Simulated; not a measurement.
Reactions of CH4ClNSi (`N=C([SiH3])Cl`).

Calculated with an electronic-structure code (gas phase, PBE0-D4/def2-TZVP geometries, no zero-point term in ΔE). CCSD(T)/CBS is the MP2 limit (def2-TZVPP, def2-QZVPP) plus CCSD(T) − MP2 in def2-TZVPP, frozen cores. This one scheme is used for every species. Double bonds are as drawn, so ΔE can hold a change between cis and trans. One conformer a species, not always the lowest.

**Question.** Order these by ΔE at CCSD(T)/CBS, lowest first. (Estimate.)
A. `N=C([SiH3])Cl` + `[SiH3]S` → `N=C([SiH3])S[SiH3]` + HCl
B. `N=C([SiH3])Cl` + `OC(O)O` → `OC(O)O[SiH3]` + `N=CCl`
C. `N=C([SiH3])Cl` + `N=C1C[SiH2]1` → `[SiH3]/N=C1\C[SiH2]1` + `N=CCl`
D. `N=C([SiH3])Cl` + `N=C(O)F` → `N=C(F)O[SiH3]` + `N=CCl`
E. `N=C([SiH3])Cl` + `N=CCF` → `FC/C=N\[SiH3]` + `N=CCl`
F. `N=C([SiH3])Cl` + H₂O → `N=C(O)Cl` + SiH₄
G. `N=C([SiH3])Cl` + H₂ → `N=C[SiH3]` + HCl

**Answer.** B (-78.2 kJ/mol), D (-58.1 kJ/mol), G (-37.9 kJ/mol), C (-27.0 kJ/mol), E (-16.8 kJ/mol), A (-1.3 kJ/mol), F (+27.5 kJ/mol).

Largest T1 diagnostic: 0.014, for `[SiH3]/N=C1\C[SiH2]1`.

Wall-clock times of runs on species here (2 to 9 atoms): CCSD(T)/def2-QZVPP single point (4 runs), 0.15 to 12 s each; PBE0-D4/def2-TZVP vibrational analysis (14 runs), 0.15 s to 4.1 min each. They ran on 2 threads of various Arm Neoverse and Intel Xeon processors (where recorded). Some hosts were shared, and the program was a development build.
